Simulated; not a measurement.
Reactions of `NCS[SiH2]O`.

Computed with an electronic-structure code on PBE0-D4/def2-TZVP structures; ΔE is electronic, products minus reactants. CCSD(T)/CBS is the MP2 limit (def2-TZVPP, def2-QZVPP) plus CCSD(T) − MP2 in def2-TZVPP, frozen cores. This one scheme is used for every species. Double bonds are as drawn, so ΔE can hold a change between cis and trans. Functionals use def2-TZVPP. Elements past krypton have def2 core potentials. For Ge, I, Se outer-core shells are correlated without core-valence functions, which leaves a few kJ/mol of doubt a bond. Scalar relativity is left out up to krypton. Each species was taken in one conformer, which may not be the lowest.

| reaction | CCSD(T)/CBS(def2) (eV) |
| --- | --- |
| `NCS[SiH2]O` + `[SiH3]CS` → `O[SiH2]SC[SiH3]` + `NCS` | 0.17 |
| `NCS[SiH2]O` + `C[SiH](C)P` → `NCS[SiH3]` + `C[Si](C)(O)P` | 0.17 |
| `NCS[SiH2]O` + SiH₄ → `O[SiH2]SC[SiH3]` + NH₃ | -0.59 |
| `NCS[SiH2]O` + `C[N](C)[GeH3]` → `C[N]([GeH3])[SiH2]O` + `CSCN` | ? |
| `NCS[SiH2]O` + `CB/C=C/Cl` → `O[SiH2]/C=C/Cl` + `CBSCN` | ? |
| `NCS[SiH2]O` + H₂Se → `NC[SeH]` + `O[SiH2]S` | ? |
| `NCS[SiH2]O` → `NC(S)O[SiH3]` | 1.35 |
| `NCS[SiH2]O` + HI → `O[SiH2]I` + `NCS` | -0.15 |
| `NCS[SiH2]O` + `O[Si](O)(O)S` → `O[SiH2]S[Si](O)(O)O` + `NCS` | -0.01 |
| `NCS[SiH2]O` + `C=C[SiH2]N` → `C=C[SiH2]N[SiH2]O` + `NCS` | -0.01 |

Task: Fill in the missing values. (Estimate.)

Result: Computed: `NCS[SiH2]O` + `C[N](C)[GeH3]` → `C[N]([GeH3])[SiH2]O` + `CSCN`: -0.35 eV; `NCS[SiH2]O` + `CB/C=C/Cl` → `O[SiH2]/C=C/Cl` + `CBSCN`: -0.15 eV; `NCS[SiH2]O` + H₂Se → `NC[SeH]` + `O[SiH2]S`: +0.06 eV.

Largest T1 diagnostic: 0.013, for `CBSCN`.

Wall-clock times of runs on species here (2 to 15 atoms): PBE0-D4/def2-TZVPP single point (25 runs), 0.35 to 14 s each on 2 to 4 threads, plus one NVIDIA H100 GPU for 3 of the runs; PBE0-D4/def2-TZVP vibrational analysis (18 runs), 3.6 s to 5.3 min each on 2 to 4 threads, plus one NVIDIA H100 GPU for one of the runs. They ran on various AMD EPYC, Arm Neoverse and Intel Xeon processors (where recorded). Some hosts and some GPUs were shared with other jobs. The program was a development build.
